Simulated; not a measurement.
These are the eigenvalues of the occupied orbitals of an atom or ion with whole-number occupations (eV). All-electron calculation, scalar-relativistic Kohn-Sham, PBE, spin-unpolarised, spherical densities, finite nucleus; Fermi nuclear charge, rms radius of each element as measured or else 0.836 A^(1/3) + 0.57 fm. Program: a radial shooting solver on a logarithmic mesh with Libxc functionals.

orbital  eigenvalue
1s        -193575.0
2s        -43971.47
2p        -34713.61
3s        -15827.79
3p        -13306.29
3d        -11821.19
4s        -7852.698

Which element is it, and in what charge state? The configuration may be excited.

Answer. Z = 111, roentgenium, charge +81: Rg81+ in [Ar] 3d10 4s2. The list shows which subshells hold electrons but not how many an open one holds; the 1s level, -7113.8 hartree, gives Z - s = 119.3 by -(Z - s)^2/2, which with screening and relativity narrows Z to a few neighbours, and the depths of the outer levels then fix element, charge and occupations together.

The run behind this took 0.11 s of wall time on one thread (processor not recorded).
